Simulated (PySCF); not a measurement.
**From computed data to an observable: oscillator strength and radiative lifetime**

B(H)(Cl)2(OH2) (BCl₂H₃O), SMILES ClBCl.O (of its parts, which are bonded in the computed structure), neutral, multiplicity 1.

Geometry optimised at PBE-D3(BJ)/def2-SVP.

TDA-LC-ωPBE/def2-SVPD in PySCF 2.14.0 puts the first singlet state with f over 0.02 at 8.06 eV (vertical), with the transition dipole (0.371, 0.225, 0.000) in atomic units.

**Question.** Find the oscillator strength, the wavelength and the radiative lifetime that this transition would have in vacuum if emission retraced absorption.

**Answer.** 
|μ|² = 0.1883 au, so |μ| = 1.10 D. ΔE = 8.06/27.211 = 0.2962 hartree. f = (2/3) ΔE |μ|² = 0.037 (the program prints 0.037).
λ = 1239.84/8.06 = 154 nm; ν = 65008 cm⁻¹.
Einstein's coefficient A = 0.6670 ν² f s⁻¹ (ν in cm⁻¹) = 1.0e8 s⁻¹, so τ = 1/A = 9.5 ns. This state is S1. The figure is the radiative limit of this one transition; relaxation, internal conversion, crossing to triplets and a medium change what is measured.
